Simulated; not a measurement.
Molecule: trihydroxysilane, sum formula H4SiO3 (charge 0, singlet). 
Geometry from a B3LYP-D3(BJ)/def2-TZVP optimisation:
SMILES: O[SiH](O)O
```xyz
8

Si    -0.0587    -0.0072     0.3320
O     -0.8045     1.2476    -0.4287
O     -0.6054    -1.3510    -0.4279
O      1.5735     0.0304     0.2488
H     -0.3525     0.0077     1.7720
H     -0.6704     2.1355    -0.0886
H     -1.4537    -1.2902    -0.8746
H      1.9903    -0.1684    -0.5943
```

Basis-set convergence of Hartree-Fock and MP2 correlation energies (hartree) with the program. Valence correlation only, unless marked. No spin-orbit coupling. No relativistic terms.

| basis | functions | E(HF) | E(corr, MP2) |
|---|---|---|---|
| aug-cc-pV(D+d)Z | 137 | -516.05158 | -0.70851 |
| aug-cc-pV(T+d)Z | 285 | … | … |

**Question.** Some entries are withheld; supply them.

**Answer.** 
- aug-cc-pV(T+d)Z, E(HF): -516.13726
- aug-cc-pV(T+d)Z, E(corr, MP2): -0.86554
